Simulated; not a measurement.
`O[SiH2]/C=C\[SiH2]O` + H₂O → `O[SiH2]O` + `C=C[SiH2]O`  (formal hydrolysis of the Si–C bond)

Computed with an electronic-structure code on PBE0-D4/def2-TZVP structures; ΔE is electronic, products minus reactants. CCSD(T)/CBS adds triple-zeta CCSD(T) − MP2 to the extrapolated MP2 energy (def2 sets, frozen cores). This one scheme is used for every species. DFT in def2-TZVPP. B3LYP here is the variant with VWN-RPA as its local correlation; programs differ in this. Each species was taken in one conformer, which may not be the lowest.

```json
{"level": "PBE0-D4", "ΔE (kJ/mol)": "-93.1", "difference from CCSD(T)/CBS": "8.2"}
{"level": "B3LYP-D4", "ΔE (kJ/mol)": "-98.7", "difference from CCSD(T)/CBS": "2.6"}
{"level": "ωB97X-V", "ΔE (kJ/mol)": "-104.1", "difference from CCSD(T)/CBS": "-2.8"}
{"level": "ωB97M-V", "ΔE (kJ/mol)": "-103.5", "difference from CCSD(T)/CBS": "-2.2"}
{"level": "PBE", "ΔE (kJ/mol)": "-97.0", "difference from CCSD(T)/CBS": "4.3"}
{"level": "B3LYP", "ΔE (kJ/mol)": "-113.6", "difference from CCSD(T)/CBS": "-12.3"}
{"level": "SCS-MP2/def2-TZVPP", "ΔE (kJ/mol)": "-109.6", "difference from CCSD(T)/CBS": "-8.3"}
{"level": "HF/def2-QZVPP", "ΔE (kJ/mol)": "-135.3", "difference from CCSD(T)/CBS": "-34.0"}
{"level": "HF/CBS(def2)", "ΔE (kJ/mol)": "-135.5", "difference from CCSD(T)/CBS": "-34.2"}
{"level": "MP2/CBS(def2)", "ΔE (kJ/mol)": "-102.2", "difference from CCSD(T)/CBS": "-0.9"}
{"level": "CCSD(T)/CBS", "ΔE (kJ/mol)": "-101.3", "difference from CCSD(T)/CBS": "0"}
```

Largest T1 diagnostic among the species: 0.012.

In def2-TZVPP, CCSD(T) changes the Hartree–Fock value by +31.3 kJ/mol (the triples alone add +5.2 kJ/mol) and MP2 changes it by +30.4 kJ/mol. The D4 term adds +14.9 kJ/mol with B3LYP and +8.5 kJ/mol with PBE0; it sums over pairs of atoms, weighted by their polarisabilities, and B3LYP, whose exchange is more repulsive, gets the larger term.

CCSD(T)/CBS has its own doubt, a few kJ/mol and more with outer-core shells, so smaller differences from it don't rank the levels.

Wall-clock times of runs on species here (3 to 14 atoms): CCSD(T)/def2-QZVPP single point, 1.4 s on 2 threads; B3LYP-D4/def2-TZVPP single point (4 runs), 0.25 to 33 s each on 2 to 4 threads, plus one NVIDIA H100 GPU for one of the runs; CCSD(T)/def2-TZVPP single point (4 runs), 0.3 s to 2.8 min each on 2 to 4 threads, plus one NVIDIA H100 GPU for one of the runs; PBE0-D4/def2-TZVP relaxation (4 runs), 0.8 to 77 s each on 2 to 4 threads, plus one NVIDIA H100 GPU for one of the runs. They ran on AMD EPYC 7R13 or Arm Neoverse V1 (where recorded). Some hosts and some GPUs were shared, and the program was a development build.
